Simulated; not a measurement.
Ideal-gas functions of CH4BClS, SMILES `CSBCl` at 800 K and 1 bar, from a frequency run at PBE0-D4/def2-TZVP.

Molar mass 94.38 g/mol, point group Cs (symmetry number 1), electronic degeneracy 1, moments of inertia 24.22, 269.87, 290.908 u Å². Harmonic wavenumbers (cm⁻¹, unscaled): 63, 165, 191, 306, 723, 769, 772, 899, 979, 985, 1089, 1349, 1462, 1476, 2654, 3073, 3164, 3178.

Use S(trans) = R[1.5 ln M + 2.5 ln T − 1.1517]; rotational temperatures θ = 24.2544 K / I; S(rot) = R[ln(√π/σ · √(T³/θAθBθC)) + 1.5]; for each mode x = 1.438777 ν̃/T, S = R[x/(eˣ − 1) − ln(1 − e⁻ˣ)] and H = RT x/(eˣ − 1); 1 cm⁻¹ = 0.0119627 kJ/mol; R = 8.31446 J/(mol·K).

Problem. By hand: the entropy, in J/(mol·K).

Solution. Translation 186.1. Rotation: θ = 1.0014, 0.0899, 0.0834 K, giving 120.9. Vibration, mode by mode: 26.43, 18.45, 17.24, 13.38, 6.69, 6.25, 6.22, 5.17, 4.61, 4.57, 3.94, 2.72, 2.32, 2.28, 0.41, 0.22, 0.19, 0.18, in all 121.3. Electronic 0.0. Sum 428.3 J/(mol·K).

Problem. By hand: H − E and G − E in kJ/mol, counted from the electronic energy.

Solution. Zero-point energy ½ × 23297 × 0.0119627 = 139.3; thermal vibration 46.5; translation, rotation and pV give 4 RT = 26.6. H − E = 212.4 kJ/mol, and G − E = 212.4 − 800 × 428.3/1000 = -130.2 kJ/mol.

Vibration gives 28 % of the entropy, 26.4 J/(mol·K) of it from the mode under 150 cm⁻¹: soft modes count most, and the harmonic formula is weakest for them. The sum counts one conformer and one mirror image; others add a mixing term.

Wall times of runs on this molecule (8 atoms): PBE0-D4/def2-TZVP relaxation, 47 s; PBE0-D4/def2-TZVP vibrational analysis, 2 min. They ran on 2 threads (processor not recorded). The program was a development build.
